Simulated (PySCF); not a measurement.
Q: Write Cartesian coordinates for In(SeMe2)Cl3, `C[Se](C)->[In]([Cl])([Cl])[Cl]` as optimised with PBE0-D3(BJ)/def2-SVP.

A: 
```
atom  x, y, z in Å
In1    0.8130    0.7150   -1.7871
Se2    0.4649    0.6572    0.9179
C3     0.7806   -1.2474    1.1192
C4    -1.4713    0.6347    0.7522
H5     0.2852   -1.7774    0.2943
H6     0.4078   -1.5729    2.0980
H7     1.8674   -1.3924    1.0595
H8    -1.7562   -0.1434    0.0311
H9    -1.9175    0.4606    1.7389
H10   -1.7571    1.6217    0.3641
Cl11   3.1236    0.5318   -2.1269
Cl12  -0.3657    2.7058   -2.2036
Cl13  -0.4439   -1.2453   -2.2353
```

Orientation and origin are arbitrary. Atoms count from 1 in this order. Of the pairs four or more bonds apart, H5···Cl13 is among the closest relative to their van der Waals radii: 2.69 Å, 91 % of the sum of Bondi's values. Se2 (selenium bonded to 2 C and In) is pyramidal (angles 99.2°, 95.9° and 92.5°, sum 287.5°, 1.09 Å off the plane of its three neighbours). The 3 Cl–In bonds span 2.343 Å (In1–Cl11) to 2.371 Å (In1–Cl13), a spread of 0.028 Å. In1 (indium bonded to 3 Cl and Se) has angles from 95.9° to 122.4°.

Bonds between heavy atoms (Å): In1–Se2 2.728, In1–Cl11 2.343, In1–Cl12 2.351, In1–Cl13 2.371, Se2–C3 1.941, Se2–C4 1.943.

Computed with PySCF 2.14.0, PBE0-D3(BJ)/def2-SVP geometry optimisation, gas phase, def2 core potentials past Kr.

Point group: C1 (no symmetry element, even within 0.4 Å). No frequency check.

Time and hardware: the PBE0-D3(BJ)/def2-SVP geometry optimisation behind this (13 atoms in its input) took 7.8 min of wall time on one thread of Arm Neoverse V1, with a peak memory of 0.85 GiB. The host was shared with other jobs, which can slow a run.
